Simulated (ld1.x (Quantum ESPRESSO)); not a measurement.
Np (Z = 93): what ld1.x (Quantum ESPRESSO) 7.5 does with a changed input

Command:

```bash
ld1.x < Np.in > Np.out
```

Input:

```
&input
   title='Np', zed=93., rel=1, dft='PZ', iswitch=3,
   config='[Rn] 5f4 6d1 7s1 7p1',
   nld=4, rlderiv=4.45, eminld=-2.0, emaxld=5.0, deld=0.02
 /
 &inputp
   pseudotype=2, tm=.false., lloc=-1, rcloc=4.05,
   nlcc=.false.,
   file_pseudopw='Np.UPF', file_wfcaegen='ae.wfc', file_wfcncgen='nc.wfc', file_beta='beta', file_chi='chi'
 /
4
7S  1  0   1.00   0.00  3.55  3.55  0.0
7P  2  1   1.00   0.00  4.10  4.10  0.0
6D  3  2   1.00   0.00  2.95  2.95  0.0
5F  4  3   4.00   0.00  1.80  1.80  0.0
 &test
   configts(1)='5f4 6d1 7s1 7p1'
 /
```

Output (end):

```
     Eh   =   21354.379568 Ry,   10677.189784 Ha,  290541.135238 eV
     Exc  =    -933.962419 Ry,    -466.981209 Ha,  -12707.206058 eV

     normalization and overlap integrals

     s(1S/1S) =  1.000000  <r> =   0.0134  <r2> =    0.0003  r(max) =   0.0080
     s(2S/2S) =  1.000000  <r> =   0.0564  <r2> =    0.0038  r(max) =   0.0476
     s(2P/2P) =  1.000000  <r> =   0.0527  <r2> =    0.0034  r(max) =   0.0410
     s(3S/3S) =  1.000000  <r> =   0.1455  <r2> =    0.0243  r(max) =   0.1343
     s(3P/3P) =  1.000000  <r> =   0.1500  <r2> =    0.0261  r(max) =   0.1377
     s(4S/4S) =  1.000000  <r> =   0.3147  <r2> =    0.1117  r(max) =   0.2989
     s(4P/4P) =  1.000000  <r> =   0.3397  <r2> =    0.1310  r(max) =   0.3222
     s(3D/3D) =  1.000000  <r> =   0.1365  <r2> =    0.0218  r(max) =   0.1127
     s(5S/5S) =  1.000000  <r> =   0.6521  <r2> =    0.4753  r(max) =   0.6172
     s(5P/5P) =  1.000000  <r> =   0.7353  <r2> =    0.6067  r(max) =   0.6907
     s(4D/4D) =  1.000000  <r> =   0.3522  <r2> =    0.1427  r(max) =   0.3222
     s(6S/6S) =  1.000000  <r> =   1.4339  <r2> =    2.2968  r(max) =   1.3066
     s(5D/5D) =  1.000000  <r> =   0.8617  <r2> =    0.8431  r(max) =   0.7826
     s(4F/4F) =  1.000000  <r> =   0.3474  <r2> =    0.1411  r(max) =   0.2808
     s(6P/6P) =  1.000000  <r> =   1.7779  <r2> =    3.5598  r(max) =   1.5760
     s(5F/5F) =  1.000000  <r> =   1.4025  <r2> =    2.4595  r(max) =   1.0176
     s(6D/6D) =  1.000000  <r> =   3.0812  <r2> =   11.3043  r(max) =   2.3219
     s(7S/7S) =  1.000000  <r> =   3.8680  <r2> =   16.8973  r(max) =   3.3364
     s(7P/7P) =  1.000000  <r> =   5.6850  <r2> =   36.8340  r(max) =   4.7346

     ------------------------ End of All-electron run ------------------------

     --------------------- Generating NC pseudopotential ---------------------

      Generating local potential from pseudized AE potential:
      Matching radius rcloc =   4.0500

      Local pseudo, rcloc= 4.024 Estimated cut-off energy=     1.50 Ry
     Message from routine compute phi:
     negative determinant

      ld=  -0.090577 f2ae -0.198691 faenor  0.446642
           0        1294        1293   101.23054170707820

 %%%%%%%%%%%%%%%%%%%%%%%%%%%%%%%%%%%%%%%%%%%%%%%%%%%%%%%%%%%%%%%%%%%%%%%%%%%%%%
     Error in routine compute_chi (1):
     n is too large
 %%%%%%%%%%%%%%%%%%%%%%%%%%%%%%%%%%%%%%%%%%%%%%%%%%%%%%%%%%%%%%%%%%%%%%%%%%%%%%

     stopping ...
```

Task: This input was made by a single change from one that runs to its end. What was changed?

Result: The change: tm switched. The program stops during the generation: "compute_chi: n is too large".

Run times: of two timed runs behind this (1 unconverged or failed), the shorter lasted 0.19 s of wall time and the longer 3.9 s, on one thread (processor not recorded).
